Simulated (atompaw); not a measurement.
## How hard is this promethium PAW (atompaw) potential?

atompaw 4.2.0.5 input, output lines left out:

```
Pm 61
LDA-PW scalarrelativistic loggrid 2001 logderivrange -5 5 251
6 6 5 4 0 0
6 0 0
6 1 0
5 2 0
4 3 5
0 0 0
c
c
c
c
c
v
c
c
c
v
v
c
c
v
v
3
3.00 2.95 3.00 2.30
y
-0.5
n
n
y
-0.6
n
y
-0.75
n
custom rrkj gramschmidtortho sinc
4 0.5 troulliermartins
3.00
3.00
2.15
3.00
3.00
3.00
1.60
1.60
```

The pseudo-atom Hamiltonian at the reference potential is diagonalised in spherical Bessel functions j_l(qr) that vanish at 20 bohr, with q² up to the cutoff. All-electron valence levels (Ry): 6s -0.9996, 5p -2.6426, 6p -0.7048, 5d -1.0109, 4f -1.1376.

Task: How do the lowest levels (Ry) of each channel move with the cutoff, and are there ghosts?

Result:

| cutoff (Ry) | s #1 | s #2 | s #3 | p #1 | p #2 | p #3 | d #1 | d #2 | f #1 | Σ f·Δε (mRy) |
| --- | --- | --- | --- | --- | --- | --- | --- | --- | --- | --- |
| 8 | -3.4750 | -0.9995 | -0.4163 | -2.5035 | -0.7046 | -0.3266 | -1.0028 | -0.3734 | -0.2944 | 5050.4 |
| 12 | -3.5316 | -0.9996 | -0.4163 | -2.6276 | -0.7047 | -0.3268 | -1.0107 | -0.3757 | -0.2992 | 4282.2 |
| 18 | -3.5368 | -0.9996 | -0.4163 | -2.6422 | -0.7048 | -0.3269 | -1.0109 | -0.3757 | -0.3968 | 3706.1 |
| 21 | -3.5369 | -0.9996 | -0.4163 | -2.6423 | -0.7048 | -0.3269 | -1.0109 | -0.3757 | -0.4986 | 3196.8 |
| 30 | -3.5372 | -0.9996 | -0.4163 | -2.6425 | -0.7048 | -0.3269 | -1.0109 | -0.3757 | -0.8376 | 1500.4 |
| 40 | -3.5372 | -0.9996 | -0.4163 | -2.6425 | -0.7048 | -0.3269 | -1.0109 | -0.3757 | -1.0953 | 211.9 |
| 50 | -3.5372 | -0.9996 | -0.4163 | -2.6426 | -0.7048 | -0.3269 | -1.0109 | -0.3757 | -1.1356 | 10.4 |
| 60 | -3.5372 | -0.9996 | -0.4163 | -2.6426 | -0.7048 | -0.3269 | -1.0109 | -0.3757 | -1.1366 | 5.2 |
| 70 | -3.5372 | -0.9996 | -0.4163 | -2.6426 | -0.7048 | -0.3269 | -1.0109 | -0.3757 | -1.1369 | 3.5 |
| 90 | -3.5372 | -0.9996 | -0.4163 | -2.6426 | -0.7048 | -0.3269 | -1.0109 | -0.3757 | -1.1375 | 0.6 |
| 110 | -3.5372 | -0.9996 | -0.4163 | -2.6426 | -0.7048 | -0.3269 | -1.0109 | -0.3757 | -1.1375 | 0.4 |
| 400 | -3.5372 | -0.9996 | -0.4163 | -2.6426 | -0.7048 | -0.3269 | -1.0109 | -0.3757 | -1.1376 | 0.0 |

Result: ghost state, extra bound levels that the all-electron valence spectrum of the same l lacks: s at -48.1 eV (a true bound ghost makes a file unfit for plane-wave use); 10 mRy is reached at 55 Ry and 1 mRy at 90 Ry.

Run time: the atompaw run behind this needed 8.6 s (wall time) on one thread (processor not recorded).
